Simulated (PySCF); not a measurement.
These are TPSSh-D3(BJ)/def2-TZVP // BP86-D3(BJ)/def2-SVP in PySCF values and carry that method's errors. Gas-phase values, no solvent. One relaxed conformer stands for a flexible species; it need not be the lowest. 

Reference species: [Hf(Cl)4] (neutral, multiplicity 1).

- HOMO = -8.99 eV
- coordination number = 4
- mean distance from the central atom to its bonded neighbours = 2.338 Å

Changed species: [Hf(Cl)3(OCH3)] (1 of 4 Cl replaced by OCH3; the reference has 0 of 4 Cl replaced by OCH3).

What does the change do to the HOMO, coordination number and mean distance from the central atom to its bonded neighbours?

the HOMO goes up by 0.64 eV, to -8.35 eV; the coordination number is nearly the same; the mean distance from the central atom to its bonded neighbours drops by 0.095 Å, to 2.243 Å.
